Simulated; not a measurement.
Sr4+, 34 electrons, occupied as [Ar] 3d10 4s2 4p3.5 5s0.5 (fractional occupations, a model configuration). All-electron calculation, Dirac Kohn-Sham, LDA (Slater exchange, Perdew-Wang correlation), spin-unpolarised, spherical densities, point nucleus; open shells are shared between the two j in proportion to 2j + 1. Program: a radial shooting solver on a logarithmic mesh with Libxc functionals.

Normalised radial functions P(r) = r R(r) (large component), r in bohr:

r          3d3/2    4d3/2    5s1/2
0.001511  0.0000   0.0000   0.0193
0.001999  0.0000   0.0000   0.0248
0.002645  0.0000   0.0000   0.0316
0.0035    0.0001   0.0000   0.0400
0.00463   0.0001   0.0000   0.0500
0.006127  0.0003   0.0001   0.0615
0.008106  0.0006   0.0002   0.0740
0.01073   0.0013   0.0004   0.0864
0.01419   0.0029   0.0009   0.0965
0.01878   0.0061   0.0020   0.1009
0.02484   0.0129   0.0042   0.0947
0.03287   0.0266   0.0086   0.0723
0.04349   0.0537   0.0173   0.0291
0.05755   0.1048   0.0337  -0.0344
0.07614   0.1954   0.0627  -0.1067
0.1007    0.3444   0.1101  -0.1609
0.1333    0.5655   0.1793  -0.1586
0.1764    0.8510   0.2654  -0.0705
0.2334    1.1518   0.3474   0.0883
0.3088    1.3733   0.3850   0.2334
0.4086    1.4125   0.3297   0.2430
0.5363    1.2362   0.1585   0.0638
0.7096    0.8922  -0.1265  -0.2297
0.9388    0.5127  -0.4562  -0.4144
1.242     0.2223  -0.7193  -0.2833
1.644     0.0671  -0.8010   0.1515
2.175     0.0126  -0.6635   0.5932
2.877     0.0013  -0.3979   0.7053
3.807     0.0001  -0.1601   0.4669
5.037     0.0000  -0.0381   0.1717
6.665     0.0000  -0.0045   0.0315
8.819     0.0000  -0.0002   0.0024

3d3/2: eigenvalue -180.85 eV, 0 radial nodes, <r> = 0.494 bohr, 90 % of the charge inside 0.801 bohr. 4d3/2 (empty): eigenvalue -39.435 eV, 1 radial node at r = 0.633 bohr, <r> = 1.84 bohr, 90 % of the charge inside 2.77 bohr. 5s1/2: eigenvalue -32.825 eV, 4 radial nodes at r = 0.0499, 0.202, 0.572, 1.51 bohr, <r> = 2.83 bohr, 90 % of the charge inside 4.00 bohr.

Cost: the run behind this took 0.13 s of wall time on one thread (processor not recorded).
